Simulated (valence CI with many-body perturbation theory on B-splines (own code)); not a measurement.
## Lv³³⁺: electric-dipole lines

Level of theory: configuration interaction combined with many-body perturbation theory (CI+MBPT): five valence electrons over a frozen Dirac-Fock core [Xe] 4f14 5d10, radial functions for each j: 7 s, 7 p, 7 d, 7 f, 4 g, 2 h, with the one-electron correlation potential Σ1, the two-electron term Σ2, the three-electron term Σ3, Breit, model QED; selected CI, second order for the rest (own B-spline code, finite nucleus).

The last digits are not significant, and no measured levels were compared; by estimate large intervals hold to a few tenths of a per cent, small ones and those within an open d or f shell to about a per cent. Among the levels kept, up to 1000 cm⁻¹ of a level comes from second order outside the variational space, and about a tenth of that is noise between levels of different J, which matters for small intervals. The start configuration was taken from a lighter ion of the sequence.

Lines 101 to 150 of 546 in falling wavelength, among levels below 319170 cm⁻¹, chosen from the strongest by gf and those to the six lowest levels. Wavelengths and rates use the calculated energies. Electric multipoles are in the length gauge, E1 and E2 with the static RPA response of the core. Weak lines are less certain than strong ones. Lines between different terms over intervals too small for the method are left out, as are lines whose strength nearly cancels. Where a level lies close to another of its J and parity, the split of strength between their lines is uncertain. The highest levels of a list are the least certain.

Levels are named by their leading jj configuration (3d3/2^4 stands for four electrons in 3d with j = 3/2), which in mixed levels can hold well under half, so a name can repeat and another be missing. Letters in brackets count levels of one name in rising energy.

| λ vac (nm) | Upper | Lower | A (s⁻¹) | S (a.u.) |
| --- | --- | --- | --- | --- |
| 122.7 | (5f5/2^2 5f7/2^2 6s) J=7/2 [a] | (5f5/2^3 5f7/2^2) J=9/2 [d] | 1.62e+04 | 1.18e-04 |
| 122.6 | (5f5/2^2 5f7/2^3) J=5/2 [g] | (5f5/2^3 5f7/2 6s) J=7/2 [d] | 8.41e+03 | 4.59e-05 |
| 122.4 | (5f5/2^2 5f7/2^2 6s) J=5/2 [b] | (5f5/2^3 5f7/2^2) J=5/2 [d] | 5.76e+04 | 3.13e-04 |
| 122.2 | (5f5/2^2 5f7/2^2 6s) J=17/2 [a] | (5f5/2^3 5f7/2^2) J=17/2 [b] | 3.01e+03 | 4.89e-05 |
| 121.3 | (5f5/2^2 5f7/2^2 6s) J=5/2 [c] | (5f5/2^3 5f7/2^2) J=7/2 [d] | 1.34e+04 | 7.11e-05 |
| 120.8 | (5f5/2^2 5f7/2^3) J=15/2 [c] | (5f5/2^3 5f7/2 6s) J=17/2 | 1.52e+04 | 2.12e-04 |
| 120.7 | (5f5/2^3 5f7/2 6s) J=3/2 [b] | (5f5/2^4 5f7/2) J=5/2 [b] | 1.33e+04 | 4.62e-05 |
| 120.0 | (5f5/2^2 5f7/2^2 6s) J=13/2 [c] | (5f5/2^3 5f7/2^2) J=11/2 [e] | 8.66e+03 | 1.03e-04 |
| 120.0 | (5f5/2^2 5f7/2^3) J=13/2 [c] | (5f5/2^3 5f7/2 6s) J=13/2 [b] | 6.78e+03 | 8.09e-05 |
| 119.8 | (5f5/2^2 5f7/2^2 6s) J=7/2 [c] | (5f5/2^3 5f7/2^2) J=7/2 [e] | 2.67e+04 | 1.82e-04 |
| 119.7 | (5f5/2^2 5f7/2^2 6s) J=7/2 [c] | (5f5/2^3 5f7/2^2) J=9/2 [e] | 6.54e+03 | 4.43e-05 |
| 119.6 | (5f5/2^2 5f7/2^2 6s) J=11/2 [f] | (5f5/2^3 5f7/2^2) J=13/2 [e] | 1.08e+04 | 1.10e-04 |
| 119.6 | (5f5/2^3 5f7/2^2) J=5/2 [d] | (5f5/2^4 6s) J=3/2 | 9.26e+03 | 4.69e-05 |
| 119.0 | (5f5/2^3 5f7/2 6s) J=3/2 [c] | (5f5/2^4 5f7/2) J=3/2 [b] | 3.12e+04 | 1.04e-04 |
| 118.6 | (5f5/2^3 5f7/2 6s) J=9/2 [f] | (5f5/2^3 5f7/2^2) J=9/2 [c] | 8.68e+03 | 7.14e-05 |
| 118.5 | (5f5/2^3 5f7/2^2) J=3/2 [c] | (5f5/2^4 6s) J=5/2 | 2.09e+04 | 6.85e-05 |
| 118.4 | (5f5/2^2 5f7/2^2 6s) J=13/2 [f] | (5f5/2^3 5f7/2^2) J=13/2 [e] | 1.24e+04 | 1.43e-04 |
| 116.4 | (5f5/2^2 5f7/2^2 6s) J=11/2 [b] | (5f5/2^3 5f7/2^2) J=11/2 [c] | 2.67e+04 | 2.49e-04 |
| 116.3 | (5f5/2^3 5f7/2 6s) J=11/2 [c] | (5f5/2^4 5f7/2) J=11/2 [b] | 6.06e+04 | 5.65e-04 |
| 115.8 | (5f5/2^2 5f7/2^2 6s) J=9/2 [e] | (5f5/2^3 6s^2) J=9/2 | 8.92e+03 | 6.84e-05 |
| 115.6 | (5f5/2^3 5f7/2^2) J=7/2 [b] | (5f5/2^4 6s) J=7/2 | 1.11e+03 | 6.81e-06 |
| 115.2 | (5f5/2^2 5f7/2^2 6s) J=7/2 [d] | (5f5/2^3 6s^2) J=9/2 | 8.56e+03 | 5.16e-05 |
| 114.6 | (5f5/2^3 5f7/2 6s) J=7/2 [a] | (5f5/2^4 5f7/2) J=9/2 [a] | 2.13e+04 | 1.27e-04 |
| 114.0 | (5f5/2^2 5f7/2^2 6s) J=17/2 [a] | (5f5/2^3 5f7/2^2) J=15/2 [b] | 5.66e+03 | 7.46e-05 |
| 113.6 | (5f5/2^3 5f7/2^2) J=9/2 [b] | (5f5/2^4 6s) J=7/2 | 4.21e+03 | 3.04e-05 |
| 113.4 | (5f5/2^2 5f7/2^2 6s) J=9/2 [b] | (5f5/2^3 5f7/2^2) J=11/2 [c] | 2.10e+04 | 1.51e-04 |
| 113.3 | (5f5/2^2 5f7/2^3) J=9/2 [f] | (5f5/2^3 5f7/2 6s) J=11/2 [c] | 1.45e+04 | 1.04e-04 |
| 113.3 | (5f5/2^2 5f7/2^3) J=7/2 [d] | (5f5/2^3 5f7/2 6s) J=9/2 [b] | 1.01e+04 | 5.81e-05 |
| 113.1 | (5f5/2^3 5f7/2 6s) J=7/2 [b] | (5f5/2^4 5f7/2) J=7/2 [b] | 1.52e+04 | 8.71e-05 |
| 113.0 | (5f5/2^3 5f7/2 6s) J=5/2 [d] | (5f5/2^4 5f7/2) J=5/2 [b] | 2.01e+04 | 8.57e-05 |
| 112.4 | (5f5/2^2 5f7/2^2 6s) J=9/2 [d] | (5f5/2^3 5f7/2^2) J=9/2 [e] | 8.53e+03 | 5.97e-05 |
| 112.0 | (5f5/2^3 5f7/2 6s) J=13/2 [a] | (5f5/2^4 5f7/2) J=11/2 [a] | 1.25e+04 | 1.21e-04 |
| 111.3 | (5f5/2^2 5f7/2^2 6s) J=13/2 [d] | (5f5/2^3 5f7/2^2) J=13/2 [d] | 3.38e+04 | 3.22e-04 |
| 111.3 | (5f5/2^2 5f7/2^2 6s) J=17/2 [b] | (5f5/2^3 5f7/2^2) J=15/2 [c] | 1.55e+04 | 1.90e-04 |
| 111.0 | (5f5/2^2 5f7/2^3) J=15/2 [c] | (5f5/2^3 5f7/2 6s) J=15/2 [a] | 4.05e+03 | 4.37e-05 |
| 110.7 | (5f5/2^2 5f7/2^2 6s) J=15/2 [d] | (5f5/2^3 5f7/2^2) J=13/2 [d] | 1.89e+04 | 2.02e-04 |
| 110.3 | (5f5/2^3 5f7/2 6s) J=9/2 [c] | (5f5/2^4 5f7/2) J=11/2 [b] | 9.98e+04 | 6.61e-04 |
| 109.9 | (5f5/2^2 5f7/2^2 6s) J=13/2 [b] | (5f5/2^3 5f7/2^2) J=13/2 [b] | 6.32e+03 | 5.79e-05 |
| 109.1 | (5f5/2^4 6s) J=7/2 | (5f5/2^5) J=5/2 | 2.94e+03 | 1.51e-05 |
| 109.1 | (5f5/2^2 5f7/2^3) J=5/2 [f] | (5f5/2^3 5f7/2 6s) J=5/2 [d] | 2.93e+04 | 1.12e-04 |
| 108.7 | (5f5/2^3 5f7/2 6s) J=15/2 [a] | (5f5/2^4 5f7/2) J=13/2 | 7.25e+03 | 7.36e-05 |
| 108.7 | (5f5/2^3 5f7/2 6s) J=1/2 [a] | (5f5/2^4 5f7/2) J=1/2 | 7.45e+03 | 9.44e-06 |
| 108.6 | (5f5/2^2 5f7/2^2 6s) J=13/2 [a] | (5f5/2^3 5f7/2^2) J=11/2 [a] | 6.47e+03 | 5.73e-05 |
| 108.5 | (5f5/2^2 5f7/2^3) J=5/2 [f] | (5f5/2^3 5f7/2 6s) J=5/2 [c] | 1.93e+04 | 7.29e-05 |
| 108.4 | (5f5/2^2 5f7/2^2 6s) J=9/2 [f] | (5f5/2^3 6s^2) J=9/2 | 1.14e+04 | 7.16e-05 |
| 107.9 | (5f5/2^2 5f7/2^2 6s) J=13/2 [d] | (5f5/2^3 5f7/2^2) J=11/2 [e] | 2.40e+04 | 2.08e-04 |
| 107.5 | (5f5/2^2 5f7/2^2 6s) J=15/2 [a] | (5f5/2^3 5f7/2^2) J=17/2 [a] | 5.00e+03 | 4.91e-05 |
| 107.5 | (5f5/2^3 5f7/2 6s) J=3/2 [c] | (5f5/2^4 5f7/2) J=5/2 [b] | 2.05e+05 | 5.03e-04 |
| 107.5 | (5f5/2^2 5f7/2^2 6s) J=9/2 [b] | (5f5/2^3 5f7/2^2) J=11/2 [b] | 6.55e+03 | 4.01e-05 |
| 107.3 | (5f5/2^2 5f7/2^2 6s) J=13/2 [c] | (5f5/2^3 5f7/2^2) J=15/2 [c] | 5.80e+03 | 4.95e-05 |

Run time: the run behind this took 40 min (wall time) on one thread of Arm Neoverse N1. The host was shared, so the time is rough.
